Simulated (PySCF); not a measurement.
Cl₃Sn, charge +1, singlet, geometry from GFN2-xTB (such geometries of metal compounds can be far from the true shape) (core potentials on Sn).

PySCF was given this input:
```python
from pyscf import gto, scf, dft

mol = gto.Mole()
mol.atom = '''
    Sn   -0.00000000    0.00000000    0.00000000
    Cl    2.22169726   -0.28046629   -0.42811001
    Cl   -0.94312463   -0.98953972    1.82461100
    Cl   -1.27857262    1.27000601   -1.39650099
'''
mol.basis = 'def2-svp'
mol.ecp = {'Sn': 'def2-svp'}
mol.charge = 1
mol.verbose = 3
mol.build()

mf = dft.RKS(mol)
mf.xc = 'b3lyp'
mf.kernel()
```

Problem. What does this run give for the number of basis functions, Mulliken (on the basis functions themselves) charges in atom order, HOMO energy, nuclear repulsion energy?

Solution. 
```
Quantity                                                                                            Result
------------------------------------------------------------------  --------------------------------------
number of basis functions                                                                               80
Mulliken (on the basis functions themselves) charges in atom order  Sn1 0.99, Cl2 0.00, Cl3 0.00, Cl4 0.00
HOMO energy                                                                                      -14.76 eV
nuclear repulsion energy                                                                       376.6080 Eh
```
